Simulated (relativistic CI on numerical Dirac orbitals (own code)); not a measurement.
Method of calculation: Dirac-Coulomb-Breit CI, separate exchange-only KLI orbitals for each configuration, model QED (radiative potential, 1s self-energy scaled to tabulated hydrogen-like ionisation energies), unscaled Slater integrals (own radial code, finite nucleus).

CI space (outside the closed core [Ar] 3d10): 4s2 4p6 4d10 4f, 4s2 4p6 4d9 4f2, 4s2 4p6 4d10 5s, 4s2 4p5 4d10 4f2, 4s2 4p6 4d10 5p, 4s 4p6 4d10 4f2, 4s2 4p6 4d10 5d, 4s2 4p6 4d9 4f 5s, 4s2 4p6 4d10 5f, 4s2 4p6 4d9 4f 5p, 4s2 4p6 4d10 5g, 4s2 4p6 4d10 6s, 4s2 4p6 4d10 6p, 4s2 4p5 4d10 4f 5s, 4s2 4p6 4d9 4f 5f, 4s2 4p6 4d10 6d, 4s2 4p6 4d10 6f, 4s2 4p6 4d10 7s, 4s 4p6 4d10 5s2, 4s2 4p5 4d10 4f 5d, 4s2 4p6 4d10 7p, 4p6 4d10 4f3, 4p6 4d9 4f4, 4p5 4d10 4f4. Double excitations out of closed p, d and f shells are left out; levels of such configurations are missing from the list, as are those of other unlisted configurations, and high levels can miss mixing partners. These lack a partner that the ground configuration has and come out too high: 4s2 4p6 4d9 4f 5s, 4s2 4p6 4d9 4f 5p, 4s2 4p5 4d10 4f 5s, 4s2 4p6 4d9 4f 5f, 4s2 4p5 4d10 4f 5d.

At this charge energies of transitions that change n are usually good to better than 1 %, and those within a shell (Δn = 0) to a few per cent.

Outline of the computed level scheme of Ra XLII. Lowest level of each configuration: 4s2 4p6 4d10 4f 2F°_5/2 at 0.000 eV; 4s2 4p6 4d9 4f2 4F_3/2 at 262.460 eV.

Some strong electric-dipole decays among the lowest 45 levels: 4s2 4p6 4d9 4f2 4G_5/2 → 4s2 4p6 4d10 4f 2F°_5/2 (1.7e+11 s⁻¹); 4s2 4p6 4d9 4f2 2D_5/2 → 4s2 4p6 4d10 4f 2F°_5/2 (3.4e+10 s⁻¹); 4s2 4p6 4d9 4f2 4F_7/2 → 4s2 4p6 4d10 4f 2F°_5/2 (1.6e+10 s⁻¹); 4s2 4p6 4d9 4f2 4D_5/2 → 4s2 4p6 4d10 4f 2F°_5/2 (1.5e+10 s⁻¹); 4s2 4p6 4d9 4f2 4P_3/2 → 4s2 4p6 4d10 4f 2F°_5/2 (1.3e+10 s⁻¹); 4s2 4p6 4d9 4f2 4F_5/2 → 4s2 4p6 4d10 4f 2F°_5/2 (9.2e+09 s⁻¹); 4s2 4p6 4d9 4f2 4F_7/2 → 4s2 4p6 4d10 4f 2F°_7/2 (5.1e+09 s⁻¹); 4s2 4p6 4d9 4f2 4F_9/2 → 4s2 4p6 4d10 4f 2F°_7/2 (4.9e+09 s⁻¹).

LS names give the leading component of a level, which can be under half, so a name can repeat, a term be missing and a line seem to break the LS rules.

Run time: the calculation behind this took 2.3 s of wall time on one thread of Arm Neoverse V2. The host was shared with other jobs.
